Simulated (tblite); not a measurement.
C5H7ClF (doublet state).
Geometry (GFN2-xTB, Å), atoms numbered from 1 in this order:
```
atom  x, y, z in Å
C1     2.1571    0.2714   -0.0705
C2     1.0438   -0.4843   -0.2686
F3     1.2469   -1.6949   -0.8546
C4    -0.2835   -0.1895    0.0538
C5    -1.4020   -1.0883   -0.3402
C6    -0.6335    1.0806    0.7135
Cl7   -0.7413    2.4200   -0.5308
H8     3.1160   -0.0997   -0.3793
H9     2.1058    1.2490    0.3635
H10   -1.0407   -1.9645   -0.8701
H11   -2.1015   -0.5483   -0.9816
H12   -1.9591   -1.4130    0.5409
H13    0.1104    1.4200    1.4304
H14   -1.6193    1.0409    1.1716
```

All values are computed: GFN2-xTB (tblite) harmonic vibrations without scaling, gas phase. The method is semi-empirical: single wavenumbers can be off by several per cent or more. One conformer, not necessarily the lowest. Open shells enter through the occupations alone, without spin polarisation, and single modes of such species can be off by tens of per cent.

Harmonic wavenumbers (cm⁻¹): 45.1, 86.6, 95.8, 152.3, 264.4, 348.6, 356.8, 426.4, 511.5, 542.6, 578.6, 628.4, 760.8, 768.2, 886.8, 916.8, 997.8, 1004.8, 1077.9, 1154.8, 1191.2, 1267.1, 1326.0, 1392.1, 1419.9, 1433.6, 1451.3, 1475.1, 1493.6, 2965.0, 2986.9, 2998.3, 3006.7, 3067.1, 3148.7, 3195.7.

A = 3295, B = 1399, C = 1103 MHz; mass 121.022 u (most abundant isotopes); point group C1, symmetry number 1; spin multiplicity 2.

What is the zero-point energy?

½Σν̃ = 22712 cm⁻¹ = 271.69 kJ/mol.

Give the ideal-gas entropy at 273.15 K and 1 bar in the rigid-rotor, harmonic-oscillator model (classical rotation).

Translation 166.85, rotation 118.31, vibration 88.37, spin (R ln 2) 5.76: S = 379.3 J/(mol K).

And Cp and H(273.15 K) − H(0)?

Cp = 122.87 J/(mol K), of which vibrations give 89.61 (their classical limit is 36 R = 299.3); H(273.15 K) − H(0) = 21.63 kJ/mol without the zero-point energy, 12.54 from vibrations.

How do the functions run with temperature in this model?

| T (K) | S (J/(mol K)) | Cp (J/(mol K)) | H − H(0) (kJ/mol) | G − H(0) (kJ/mol) | ln q(vib) |
| --- | --- | --- | --- | --- | --- |
| 50 | 246.5 | 52.5 | 2.06 | -10.26 | 0.48 |
| 100 | 287.9 | 68.3 | 5.10 | -23.69 | 1.53 |
| 298.15 | 390.4 | 130.7 | 24.80 | -91.60 | 5.61 |
| 373.15 | 422.1 | 152.9 | 35.44 | -122.08 | 7.11 |
| 500 | 471.5 | 184.7 | 56.93 | -178.82 | 9.61 |
| 750 | 555.3 | 228.1 | 108.97 | -307.51 | 14.28 |
| 1000 | 625.0 | 256.1 | 169.73 | -455.30 | 18.58 |

q(vib) and H(0) count from the zero-point level.

Which modes carry the vibrational entropy at 273.15 K?

45.1 cm⁻¹: 20.28; 86.6 cm⁻¹: 14.91; 95.8 cm⁻¹: 14.09; 152.3 cm⁻¹: 10.37; 264.4 cm⁻¹: 6.20; 348.6 cm⁻¹: 4.34 J/(mol K); the other 30 give 18.18 together.

Hindered rotation and anharmonicity are outside this model. Other conformers, if any are populated, would add a mixing term that is left out. The structure is chiral; the term R ln 2 for an equal mix with its mirror image is left out.

Cost: the GFN2-xTB harmonic vibrations run behind this (14 atoms in its input) took 0.39 s (wall time) on one thread of Arm Neoverse V1, with a peak memory of 0.18 GiB. The host was shared with other jobs, which can slow a run.
